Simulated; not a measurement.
Reactions of `COCCCF`.

Computed with an electronic-structure code on PBE0-D4/def2-TZVP structures; ΔE is electronic, products minus reactants. CBS: MP2 limit from def2 TZ/QZ plus the TZ coupled-cluster correction, frozen cores. This one scheme is used for every species. Open shells (•) are unrestricted, without spin–orbit coupling. Each species was taken in one conformer, which may not be the lowest.

Task: Order these by ΔE at CCSD(T)/CBS, lowest first. (Estimate.)
A. `COCCCF` → `COCCF` + `[CH2]` (triplet)
B. `COCCCF` → `CCOC` + `[CH]F`
C. `COCCCF` → `[CH2]COC`• + `[CH2]F`•
D. `COCCCF` + `C#CCOC` → `C#CCOCC` + `OCCCF`
E. `COCCCF` + CH₃NH₂ → `CNCOC` + `CCF`
F. `COCCCF` + CH₄ → `CCCCOC` + H–F
G. `COCCCF` + `BOC` → `CBOC` + `OCCCF`
H. `COCCCF` + HCl → `FCCCCl` + CH₃OH

Result: G (-89.8 kJ/mol), D (-56.7 kJ/mol), F (-34.8 kJ/mol), H (-11.5 kJ/mol), E (+2.0 kJ/mol), B (+373.4 kJ/mol), C (+416.2 kJ/mol), A (+444.5 kJ/mol).

Largest T1 diagnostic: 0.018, for `[CH]F`.

Wall times of runs on species here: PBE0-D4/def2-TZVP vibrational analysis (18 runs), 1.2 s to 6.3 min each. They ran on 2 to 8 threads of various AMD EPYC and Arm Neoverse processors (where recorded). Some shared hosts; development build.
